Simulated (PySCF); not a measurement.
Compound: 3-ethylidene-1,4-pentadiene, C₇H₁₀.
Bonds: C1–C2 (double), C2–C3, C3–C4, C4–C5 (double), C3–C6 (double), C6–C7. Hydrogens: H8, H9 on C1; H10 on C2; H11 on C4; H12, H13 on C5; H14 on C6; H15, H16, H17 on C7.

Torsions of this conformer, `[CH2:1]=[CH:2][C:3]([CH:4]=[CH2:5])=[CH:6][CH3:7]`: C1–C2–C3–C4 10°, C2–C3–C4–C5 -139°.

The closed-shell ground state was solved at several levels (PySCF, density fitting, gas phase, non-relativistic). The structure is a single PBE0-D3(BJ)/def2-SVP conformer in the gas phase; no vibrational or solvent corrections.

| level | basis functions | HOMO (eV) | LUMO (eV) | gap (eV) | dipole (D) |
| --- | --- | --- | --- | --- | --- |
| wB97X-D/def2-SVPD | 220 | -8.09 | 0.75 | 8.84 | 0.69 |
| CAM-B3LYP/pcSseg-1 | 169 | -7.54 | 0.20 | 7.74 | 0.65 |
| PBE0/pcSseg-1 | 169 | -6.35 | -0.93 | 5.42 | 0.69 |

Q: What might B3LYP/pcJ-1 (289 basis functions) give for the same quantities?

A: HOMO -6.13 eV, LUMO -1.11 eV, gap 5.02 eV, dipole 0.66 D.

Q: Over all these levels, which gives the widest orbital gap and which the narrowest?

A: wB97X-D/def2-SVPD (range-separated hybrid) has the widest, 8.84 eV, and B3LYP/pcJ-1 (global hybrid, 20 % exact exchange) the narrowest, 5.02 eV. Functional and basis both differ between the two, so the spread mixes both effects.

Q: How far do the dipole and the HOMO energy spread over the levels?

A: The dipole runs from 0.65 to 0.69 D (mean 0.67 D) and the HOMO from -8.09 to -6.13 eV.

Wall time of the runs with 17 atoms in the input: PBE0/pcSseg-1 NMR shielding, 17 s; CAM-B3LYP/pcSseg-1 NMR shielding, 21 s; B3LYP/pcJ-1 indirect spin-spin coupling, 59 s; TDDFT wB97X-D/def2-SVPD, 67 s. They ran on one thread (processor not recorded). The times give a sense of scale, and aren't a controlled comparison.
